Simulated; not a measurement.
Total energies of cis-PdMe2(SMe2)2 (C6H18PdS2) from the program at r2SCAN-D4/def2-TZVP, gas phase (1 Eh = 27.2114 eV = 2625.5 kJ/mol). The reference geometry is relaxed at PBE-D4/def2-SVP.

Cartesian coordinates in Å:
```
Pd -0.199 0.106 0.654
C -1.944 0.646 1.565
H -2.187 1.692 1.274
H -1.924 0.589 2.671
H -2.747 -0.031 1.195
C 0.685 0.051 2.494
H 0.961 -1.002 2.724
H 0.055 0.434 3.320
H 1.611 0.667 2.446
S 1.806 -0.651 -0.522
C 3.085 -1.250 0.623
C 2.606 0.879 -1.110
H 3.262 -0.517 1.435
H 4.021 -1.456 0.068
H 2.703 -2.188 1.066
H 2.802 1.562 -0.260
H 3.545 0.643 -1.648
H 1.889 1.355 -1.804
S -1.134 0.250 -1.601
C -2.734 1.113 -1.617
C -1.691 -1.445 -1.978
H -3.412 0.700 -0.845
H -3.192 1.041 -2.623
H -2.526 2.173 -1.380
H -2.399 -1.798 -1.203
H -2.157 -1.485 -2.983
H -0.785 -2.079 -1.962
```

| state | geometry | energy (Eh) |
| --- | --- | --- |
| charge 0 singlet | reference | -1163.74787 |
| charge 1 doublet | reference | -1163.49067 |
| charge -1 doublet | reference | -1163.70404 |
| charge 0 triplet | relaxed at PBE-D4/def2-SVP | -1163.67667 |
| free Pd atom (singlet) | – | -127.89506 |
| free C atom (triplet) | – | -37.83292 |
| free H atom (doublet) | – | -0.49993 |
| free S atom (triplet) | – | -398.08366 |

In the def2 sets Pd takes a core potential; there is no spin–orbit coupling.

Problem. Work out the vertical ionisation energy to the doublet.

Solution. E(charge 1 doublet) − E(charge 0 singlet) = -1163.49067 − (-1163.74787) = 0.25720 Eh = 7.00 eV. For comparison, −ε of the highest occupied level is 4.45 eV at this level, 2.55 eV less.

Problem. Work out the vertical electron affinity, to the doublet.

Solution. E(charge 0 singlet) − E(charge -1 doublet) = -1163.74787 − (-1163.70404) = -0.04383 Eh = -1.19 eV; negative, so the extra electron isn't bound. The basis lacks diffuse functions, which makes affinities too small.

Problem. Give the fundamental gap IE − EA, the Mulliken electronegativity (IE + EA)/2 and the hardness (IE − EA)/2.

Solution. From the values in Eh: IE − EA = 0.25720 − (-0.04383) = 0.30103 Eh = 8.19 eV; (IE + EA)/2 = 2.90 eV; (IE − EA)/2 = 4.10 eV. The HOMO–LUMO gap of the same run is 3.93 eV, 4.26 eV smaller than the fundamental gap.

Problem. Which of the charge 0 states is lowest, and how far above it are the others?

Solution. The singlet. triplet: -1163.67667 − (-1163.74787) = 0.07120 Eh = 186.9 kJ/mol.

Problem. What is the binding energy per atom against free atoms?

Solution. Atoms: 1 × (-127.89506) + 6 × (-37.83292) + 18 × (-0.49993) + 2 × (-398.08366) = -1160.05864 Eh. Binding: -1160.05864 − (-1163.74787) = 3.68923 Eh = 100.39 eV, or 3.72 eV for each of 27 atoms (no zero-point energy, no counterpoise term).

At r2SCAN-D4/def2-TZVP the highest occupied level of the charge -1 doublet lies above zero (up to 2.82 eV). By energy differences it is unbound by 1.19 eV (vertical, against the charge 0 singlet, at r2SCAN-D4/def2-TZVP) and held by the finite basis.

Cost: 4 timed runs behind this (r2SCAN-D4/def2-TZVP single point; inputs of 27 atoms) needed 20 to 50 s of wall time each, on 4 threads of Arm Neoverse V1. Launch command: `dft run in.yaml --threads 4 --pin off --events-out ev --progress --plain --max-ram 9574MiB`. The hosts were shared with other jobs. The program was a development build.
